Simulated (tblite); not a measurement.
Species: C2H10FNSi2.
Atom-mapped SMILES: `[NH2:1][CH2:2][CH2:3][SiH2:4][SiH2:5][F:6]` (hydrogens: H7, H8 on N1; H9, H10 on C2; H11, H12 on C3; H13, H14 on Si4; H15, H16 on Si5)

Structure optimised with GFN2-xTB, isolated species.

Give the optimised bond lengths and angles.

| bond | length (pm) | order |
| --- | --- | --- |
| N1–C2 | 145.8 | single |
| C2–C3 | 152.1 | single |
| C3–Si4 | 191.1 | single |
| Si4–Si5 | 230.1 | single |
| Si5–F6 | 163.4 | single |
| N1–H7, N1–H8 | 101.4 | single |
| C2–H9 | 110.3 | single |
| C2–H10 | 109.3 | single |
| C3–H11, C3–H12 | 109.0 | single |
| Si4–H13, Si4–H14 | 147.4 | single |
| Si5–H15, Si5–H16 | 146.1 | single |

Bonds in one row agree within 1 pm and their mean is given. Orders are formal, as drawn. A selection of angles:
| angle | degrees |
| --- | --- |
| C2–N1–H7 | 111.5 |
| C2–N1–H8 | 110.1 |
| H7–N1–H8 | 108.1 |
| N1–C2–C3 | 109.0 |
| N1–C2–H9 | 112.2 |
| N1–C2–H10 | 107.6 |
| C3–C2–H9 | 110.7 |
| C3–C2–H10 | 109.6 |
| H9–C2–H10 | 107.6 |
| C2–C3–Si4 | 110.3 |
| C2–C3–H11 | 109.3 |
| Si4–C3–H11 | 111.2 |
| Si4–C3–H12 | 110.5 |
| H11–C3–H12 | 106.6 |
| C3–Si4–Si5 | 107.4 |
| C3–Si4–H13 | 106.3 |
| Si5–Si4–H13 | 114.4 |
| Si5–Si4–H14 | 117.1 |
| H13–Si4–H14 | 104.6 |
| Si4–Si5–F6 | 103.9 |
| Si4–Si5–H15 | 119.3 |
| Si4–Si5–H16 | 118.4 |
| F6–Si5–H15 | 99.4 |
| H15–Si5–H16 | 111.6 |

Torsions: N1–C2–C3–Si4 -57° (synclinal); C2–C3–Si4–Si5 34° (synclinal); C3–Si4–Si5–F6 174° (antiperiplanar). The mirror-image conformer, all signs reversed, is as good.

Si5 and N1 aren't drawn bonded (4 bonds apart) but lie 2.60 Å from each other; Cordero's covalent radii sum to 1.82 Å. N1 (primary amine nitrogen) is pyramidal (angles 111.5°, 110.1° and 108.1°, sum 329.8°, 0.37 Å off the plane of its three neighbours). Si4 (SiH2 silicon) is distorted tetrahedral (angles from 104.6° to 117.1°). Of the pairs four or more bonds apart, those above aside, Si5···H8 is among the closest relative to their van der Waals radii: 3.04 Å, 92 % of the sum of Bondi's values. Si5 (fluorine-bound silicon) is distorted tetrahedral (angles from 99.3° to 119.3°).

Point group: C1 (no symmetry element, even within 0.4 Å). Its GFN2-xTB frequencies are all real (lowest 50 cm⁻¹). One conformer, not necessarily the lowest (H–N1–C2–C3 174° and -66°, N1–C2–C3–Si4 -57°, C2–C3–Si4–Si5 34°, C3–Si4–Si5–F6 174°).

All values are computed, not measured.

Wall-clock times with 16 atoms in the input: GFN2-xTB harmonic vibrations run, 0.53 s; GFN2-xTB geometry optimisation, 1.2 s. They ran on one thread of Arm Neoverse V1. Each time covers all that its run computed. The hosts were shared with other jobs.
